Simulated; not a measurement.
Values are calculated unless marked as measured or tabulated.
Initial-state core-level shifts of the thorium ion Th3+ when its valence configuration changes from [Rn] 5f1. Code: a radial shooting solver on a logarithmic mesh with Libxc functionals. Model: Dirac Kohn-Sham, PBE, spin-unpolarised, spherical densities, point nucleus; open shells are shared between the two j in proportion to 2j + 1. Shifts are changes of the shell-averaged eigenvalues in eV (positive: less bound).

valence	2p	3s	5d	6p
5f0.5 7s0.5	-3.249	-3.429	-3.151	-1.956
7p1	-7.920	-8.305	-7.653	-5.031
7s1	-6.711	-7.089	-6.468	-3.968
6d1	-4.702	-5.099	-4.553	-2.392
5f0.5 7p0.5	-3.850	-4.033	-3.741	-2.493

Run times: 6 timed runs behind this took 0.2 to 0.25 s of wall time each (median 0.23 s), on one thread (processor not recorded).
